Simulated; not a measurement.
Reactions of `B[SiH2]C[SiH3]`.

Program: an electronic-structure code. Geometries: PBE0-D4/def2-TZVP. ΔE: electronic, gas phase. CCSD(T)/CBS adds triple-zeta CCSD(T) − MP2 to the extrapolated MP2 energy (def2 sets, frozen cores). This one scheme is used for every species. Functionals use def2-TZVPP. def2 core potentials past Kr. For Br, Ge, I outer-core shells are correlated without core-valence functions, which leaves a few kJ/mol of doubt a bond. Scalar relativity is left out up to krypton. Each species was taken in one conformer, which may not be the lowest.

| reaction | CCSD(T)/CBS(def2) (eV) |
| --- | --- |
| `B[SiH2]C[SiH3]` + `OB(O)O` → `OB(O)O[SiH3]` + `B[SiH2]C` | -0.88 |
| `B[SiH2]C[SiH3]` + HI → `[SiH3]C[SiH2]I` + BH₃ | ? |
| `B[SiH2]C[SiH3]` + `C[O][AlH][SH]` → `C[O][AlH][S][SiH3]` + `B[SiH2]C` | -0.60 |
| `B[SiH2]C[SiH3]` + `[CH3][AlH][CH3]` → `B[SiH2][CH2][AlH][CH3]` + `C[SiH3]` | -0.10 |
| `B[SiH2]C[SiH3]` + HBr → `[SiH3]C[SiH2]Br` + BH₃ | -1.25 |
| `B[SiH2]C[SiH3]` + `[NH2][Ge][OH]` → `[NH2][Ge][O][SiH3]` + `B[SiH2]C` | -1.06 |
| `B[SiH2]C[SiH3]` + H–F → `B[SiH2]F` + `C[SiH3]` | -1.27 |
| `B[SiH2]C[SiH3]` + `N=C(N)O` → `N/C(O)=N\[SiH3]` + `B[SiH2]C` | -0.64 |
| `B[SiH2]C[SiH3]` + HCl → `B[SiH2]Cl` + `C[SiH3]` | ? |
| `B[SiH2]C[SiH3]` + `C[SiH2]N` → `B[SiH2][SiH](C)N` + `C[SiH3]` | ? |

**Question.** Fill in the missing values. (Best estimate.)

**Answer.** Computed: `B[SiH2]C[SiH3]` + HI → `[SiH3]C[SiH2]I` + BH₃: -1.19 eV; `B[SiH2]C[SiH3]` + HCl → `B[SiH2]Cl` + `C[SiH3]`: -0.96 eV; `B[SiH2]C[SiH3]` + `C[SiH2]N` → `B[SiH2][SiH](C)N` + `C[SiH3]`: -0.05 eV.

Largest T1 diagnostic: 0.014, for `[NH2][Ge][OH]`.

Wall times of runs on species here (2 to 15 atoms): PBE0-D4/def2-TZVPP single point (24 runs), 0.15 to 5.5 s each on 2 to 4 threads; CCSD(T)/def2-TZVPP single point (24 runs), 0.25 s to 20 min each on 2 to 4 threads, plus one NVIDIA H100 GPU for one of the runs. They ran on various AMD EPYC, Arm Neoverse and Intel Xeon processors (where recorded). Some hosts and some GPUs were shared with other jobs. The program was a development build.
